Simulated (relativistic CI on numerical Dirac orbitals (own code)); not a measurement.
## Radial parameters of Es⁶⁷⁺

Calculated at this level of theory: Dirac-Coulomb-Breit CI, separate exchange-only KLI orbitals for each configuration, model QED, unscaled Slater integrals (own radial code, finite nucleus).

Slater integrals F^k, G^k are unscaled and averaged over j, outside the closed core [Ar] 3d10; ζ comes from projecting the Hamiltonian with its Breit term on Σ l·s of the shell.

- 4s²4p²: F^2(4p,4p) = 371440, ζ(4p) = 2.5287e+06 cm⁻¹; <r>(4p) = 0.2683, <r^2>(4p) = 0.08202 (bohr units).
- 4s²4p4d: ζ(4p) = 2.5309e+06, F^2(4p,4d) = 368170, G^1(4p,4d) = 448790, G^3(4p,4d) = 288760, ζ(4d) = 297890 cm⁻¹; <r>(4p) = 0.2684, <r^2>(4p) = 0.08205, <r>(4d) = 0.2667, <r^2>(4d) = 0.08156 (bohr units).
- 4s4p³: F^2(4p,4p) = 371440, G^1(4s,4p) = 484720, ζ(4p) = 2.5274e+06 cm⁻¹; <r>(4s) = 0.2566, <r^2>(4s) = 0.07439, <r>(4p) = 0.2683, <r^2>(4p) = 0.08201 (bohr units).

Averages of the first 10 configurations, taken without configuration mixing, which lowers the lowest level and can move excited configurations by several eV; other configurations of the list can lie among them:

```tsv
Configuration	Parity	States	Average energy above the lowest level (eV)
4s²4p²	even	15	625.8
4s²4p4d	odd	60	1091.1
4s4p³	odd	40	1112.7
4s²4d²	even	45	1561.4
4p⁴	even	15	1616.4
4s²4p4f	even	84	1411.6
4s4p²4d	even	300	1570.8
4s²4f²	even	91	2199.6
4s4p²4f	odd	420	1891.5
4p²4d²	even	675	2523.1
```

Cost: the calculation behind this took 1.1 s (wall time) on one thread (processor not recorded).
